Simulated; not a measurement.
Values are calculated unless marked as measured or tabulated.
The actinium ion Ac69+, 20 electrons, occupied as [Ar] 3d2 (the NIST ground configuration).

Code: a radial shooting solver on a logarithmic mesh with Libxc functionals. Model: Dirac Kohn-Sham, PBE, spin-unpolarised, spherical densities, finite nucleus; open shells fill j = l - 1/2 first; Fermi nuclear charge, rms radius 5.6697 fm.

Energy parts (hartree):
| part | energy |
|---|---|
| total | -20393.0756 |
| kinetic | 25446.0533 |
| electron-nucleus | -47784.5481 |
| Hartree | 2190.7938 |
| exchange-correlation | -245.3746 |

Orbitals (lengths in bohr, moments of r in powers of bohr; <r^-3> diverges for s and p1/2):
orbital  occ.  eigenvalue (hartree)      <r>  <r^-3>       <r^4>      <r^2>  small-component weight
1s1/2       2             -4127.201  0.01433       -   2.335e-07  0.0002873                1.18e-01
2s1/2       2             -922.1746  0.05907       -  0.00003114   0.004197                2.79e-02
2p1/2       2             -897.9165  0.04800       -  0.00001789   0.002906                2.80e-02
2p3/2       4             -776.9261  0.05760   31830  0.00003167   0.004034                2.41e-02
3s1/2       2             -356.4308   0.1469       -   0.0009131    0.02478                1.06e-02
3p1/2       2             -346.8372   0.1373       -   0.0007550    0.02202                1.05e-02
3p3/2       4             -315.4522   0.1522    8954    0.001100    0.02686                9.47e-03
3d3/2       2             -302.2553   0.1299    1621   0.0006436    0.01957                9.24e-03
3d5/2       0             -295.3951   0.1344    1274   0.0007180    0.02083                8.98e-03

The highest occupied level is 3d3/2 at -8224.8 eV. For comparison, the ionisation energy in NIST's Atomic Spectra Database is 8310 eV (theoretical). In exact Kohn-Sham theory the highest level is minus the ionisation energy, but local and semilocal functionals leave it too shallow, through self-interaction and a potential that decays too fast; potentials with the right tail come closer.

Beside tabulated values, note that spin-unpolarised runs miss the spin-polarisation part of the exchange energy of open shells.

Time and hardware: the run behind this took 0.07 s of wall time on one thread (processor not recorded).
